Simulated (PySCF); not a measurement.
GaH₅O₄, neutral, multiplicity 1. Atoms are numbered in the order given.

```xyz
10

Ga     0.1076     0.2029     0.0125
O      0.9463    -0.6329    -1.3638
H      1.9050    -0.6621    -1.2991
O      0.6004    -0.2915     1.6702
H      0.4642     0.3936     2.3315
O     -0.7012     1.7819    -0.1825
H     -0.8262     2.0285    -1.1039
O     -1.2386    -1.4027    -0.1540
H     -1.0877    -1.8273     0.7050
H     -0.6453    -1.8594    -0.7812
```
Charge 0, spin multiplicity 1.

The structure is a stationary point at PBE0-D3(BJ)/def2-SVP. The structure was generated by enumeration; whether it is a known compound was not checked. The values are those of a single conformer.

Level of theory: PBE0/pcSseg-1 in PySCF.

GIAO shieldings, no solvent; atoms listed in one row are averaged. δ = σ(ref) − σ: ¹⁷O against H2O (σ = 334.2 ppm); ¹H against TMS (σ = 31.56 ppm), references at their B3LYP-D3(BJ)/def2-TZVP geometries, non-relativistic.

```
nucleus  atoms  count  δ (ppm)
-------  -----  -----  -------
¹⁷O         O8      1     59.5
¹⁷O         O6      1     17.4
¹⁷O         O2      1     15.9
¹⁷O         O4      1     15.3
¹H         H10      1     4.43
¹H          H9      1     3.22
¹H          H5      1     1.04
¹H          H7      1     1.03
¹H          H3      1     0.73
```
